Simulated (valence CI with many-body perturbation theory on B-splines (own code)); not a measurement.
## Rf: electric-dipole lines

Method: valence CI with perturbative core correlation (CI+MBPT): four valence electrons over a frozen Dirac-Fock core [Rn] 5f14, a basis of 7 s, 7 p, 8 d, 6 f, 4 g, 1 h functions for each j, with the one-electron correlation potential Σ1 (screened to all orders), the two-electron term Σ2, the three-electron term Σ3, Breit, model QED; selected single and double excitations, second order for the rest, scaled by the run's own slope (own B-spline code, finite nucleus).

For open d shells near neutrality this method errs by about 400 cm⁻¹ on average, and by 1,000 to 3,000 in the worst levels. Among the levels kept, up to 440 cm⁻¹ of a level comes from second order outside the variational space, and about a tenth of that is noise between levels of different J, which matters for small intervals.

Lines 201 to 250 of 496 in falling wavelength, among levels below 5.302 eV, chosen from the strongest by gf and those to the six lowest levels. Wavelengths and rates use the calculated energies, so an error of 400 cm⁻¹ moves a line at 7701 Å by 3.1 % and its rate by three times that or more. Electric multipoles are in the length gauge, E1 and E2 with the static RPA response of the core. Weak lines are less certain than strong ones. Lines between different terms over intervals too small for the method are left out, as are lines whose strength nearly cancels. Where a level lies close to another of its J and parity, the split of strength between their lines is uncertain. The highest levels of a list are the least certain.

Names give the largest LS component (configuration and term), which can be under half, so a name can repeat, a term be missing and a line seem to break the LS rules; names also repeat where a configuration has a term twice. Letters in brackets count levels of one name in rising energy.

| λ vac (Å) | Upper | Lower | A (s⁻¹) | log gf | Branch % |
| --- | --- | --- | --- | --- | --- |
| 7701 | 6d3 7s 3F_2 [b] | 6d2 7s 7p 5F°_1 | 1.08e+06 | -1.32 | 4.4 |
| 7697 | 6d 7s2 7p 3F°_4 | 6d2 7s2 3F_4 | 1.32e+06 | -0.98 | 86.9 |
| 7621 | 6d 7s2 8s 3D_3 [a] | 6d 7s2 7p 3P°_2 [b] | 1.52e+06 | -1.03 | 4.7 |
| 7565 | 7s2 7p2 3P_1 | 6d 7s2 7p 3P°_0 | 2.11e+06 | -1.26 | 7.7 |
| 7494 | 6d3 7s 3P_2 [a] | 6d 7s2 7p 1F°_3 | 6.48e+05 | -1.56 | 2.4 |
| 7474 | 6d 7s2 9p 3D°_2 | 6d 7s2 8s 3D_1 | 1.15e+06 | -1.32 | 3.9 |
| 7445 | 6d2 7s 7p 3G°_4 | 6d3 7s 5F_5 | 1.36e+06 | -0.99 | 2.5 |
| 7440 | 6d 7s2 7d 3G_4 | 6d 7s2 7p 1F°_3 | 2.79e+06 | -0.68 | 3.8 |
| 7439 | 6d2 7s 7p 3H°_4 | 6d3 7s 5F_3 | 3.65e+05 | -1.56 | 8.4 |
| 7415 | 6d3 7s 3F_2 [a] | 6d 7s2 7p 3P°_2 [b] | 1.97e+06 | -1.09 | 14.7 |
| 7390 | 6d 7s2 7d 3D_2 | 6d 7s2 7p 1F°_3 | 1.93e+06 | -1.10 | 2.4 |
| 7281 | 6d3 7s 5P_2 [b] | 6d 7s2 7p 3D°_3 | 4.79e+06 | -0.72 | 25.5 |
| 7146 | 6d 7s2 8s 3D_1 | 6d 7s2 7p 3D°_2 | 1.29e+07 | -0.53 | 20.0 |
| 7129 | 6d 7s2 8s 3D_3 [a] | 6d 7s2 7p 3F°_4 | 1.15e+07 | -0.21 | 35.1 |
| 7120 | 6d 7s2 7p 3D°_3 | 6d2 7s2 3F_3 | 2.63e+04 | -2.85 | 0.5 |
| 6955 | 6d 7s2 8s 1D_2 | 6d 7s2 7p 3P°_2 [b] | 1.14e+07 | -0.38 | 14.9 |
| 6932 | 6d 7s2 7p 1P°_1 | 6d2 7s2 3P_2 [b] | 9.94e+06 | -0.67 | 33.7 |
| 6889 | 6d2 7s 7p 5G°_3 | 6d2 7s2 3F_4 | 2.82e+05 | -1.85 | 4.6 |
| 6883 | 6d 7s2 8s 3D_2 | 6d 7s2 7p 3D°_2 | 1.06e+07 | -0.42 | 13.0 |
| 6741 | 6d 7s2 7p 3P°_2 [b] | 6d2 7s2 3P_2 [a] | 6.18e+05 | -1.68 | 17.0 |
| 6740 | 7s2 7p2 1D_2 | 6d 7s2 7p 3D°_3 | 6.54e+06 | -0.65 | 19.9 |
| 6693 | 6d3 7s 3D_1 | 6d 7s2 7p 3P°_1 | 4.18e+06 | -1.07 | 8.9 |
| 6691 | 6d 7s2 8s 3D_3 [b] | 6d 7s2 7p 3P°_2 [b] | 4.48e+06 | -0.68 | 7.1 |
| 6670 | 6d3 7s 5P_2 [b] | 6d 7s2 7p 3P°_1 | 1.55e+06 | -1.29 | 8.2 |
| 6620 | 6d2 7s 7p 5G°_2 | 6d2 7s2 3F_3 | 7.45e+05 | -1.61 | 17.9 |
| 6563 | 6d2 7s 7p 3G°_4 | 6d3 7s 5F_4 | 1.16e+06 | -1.17 | 2.1 |
| 6534 | 6d 7s2 7p 3D°_2 | 6d2 7s2 3F_2 | 2.57e+05 | -2.08 | 7.1 |
| 6473 | 6d2 7s 7p 5G°_3 | 6d2 7s2 3P_2 [a] | 2.26e+04 | -3.00 | 0.4 |
| 6404 | 6d3 7s 3P_2 [a] | 6d2 7s 7p 5G°_3 | 2.69e+06 | -1.08 | 10.0 |
| 6364 | 6d 7s2 7d 3G_4 | 6d2 7s 7p 5G°_3 | 2.57e+06 | -0.85 | 3.5 |
| 6325 | 7s2 7p2 3P_1 | 6d 7s2 7p 3D°_2 | 1.05e+07 | -0.72 | 38.2 |
| 6308 | 6d 7s2 8s 3D_3 [b] | 6d 7s2 7p 3F°_4 | 2.03e+07 | -0.07 | 32.3 |
| 6232 | 6d2 7s 7p 5F°_3 [a] | 6d2 7s2 1G_4 | 7.39e+05 | -1.52 | 2.9 |
| 6078 | 6d 7s2 8s 3D_3 [a] | 6d 7s2 7p 3D°_3 | 5.06e+06 | -0.71 | 15.5 |
| 6072 | 6d 7s2 7p 3F°_4 | 6d2 7s2 3F_3 | 8.59e+04 | -2.37 | 5.7 |
| 6036 | 6d2 7s 7p 5P°_3 | 6d3 7s 5F_4 | 2.56e+06 | -1.01 | 11.0 |
| 6013 | 6d2 7s 7p 5S°_2 [b] | 6d3 7s 5F_3 | 1.23e+06 | -1.48 | 2.2 |
| 6007 | 6d3 7s 3F_2 [b] | 6d2 7s 7p 5G°_3 | 3.24e+06 | -1.06 | 13.3 |
| 5996 | 6d3 7s 5F_1 | 6d 7s2 7p 3F°_2 | 5.02e+04 | -3.09 | 41.9 |
| 5957 | 6d 7s2 7p 1F°_3 | 6d2 7s2 3F_4 | 2.20e+04 | -3.09 | 0.2 |
| 5899 | 6d 7s 7p2 5F_1 | 6d2 7s 7p 5G°_2 | 7.54e+06 | -0.93 | 28.2 |
| 5792 | 6d3 7s 3F_2 [b] | 6d 7s2 7p 3P°_2 [b] | 5.09e+06 | -0.89 | 20.8 |
| 5760 | 7s2 7p2 3P_0 | 6d 7s2 7p 3D°_1 | 1.81e+07 | -1.04 | 98.8 |
| 5755 | 6d 7s2 7p 3P°_2 [b] | 6d2 7s2 3F_3 | 3.07e+05 | -2.12 | 8.4 |
| 5732 | 6d 7s2 8s 3D_1 | 6d 7s2 7p 3P°_2 [a] | 2.06e+06 | -1.52 | 3.2 |
| 5712 | 6d 7s2 7p 3P°_1 | 6d2 7s2 3F_2 | 2.85e+05 | -2.38 | 6.2 |
| 5643 | 6d 7s2 7p 1F°_3 | 6d2 7s2 3P_2 [a] | 1.39e+05 | -2.33 | 1.3 |
| 5610 | 6d 7s2 8s 3D_2 | 6d 7s2 7p 3F°_3 | 1.21e+07 | -0.55 | 14.8 |
| 5558 | 6d2 7s 7p 5G°_3 | 6d2 7s2 3F_3 | 1.72e+06 | -1.25 | 28.2 |
| 5512 | 6d3 7s 5F_2 | 6d 7s2 7p 3F°_2 | 3.35e+04 | -3.12 | 56.9 |

Timing: the run behind this took 17 min on one thread of Intel Xeon at 2.3 GHz. The host was shared with other jobs.
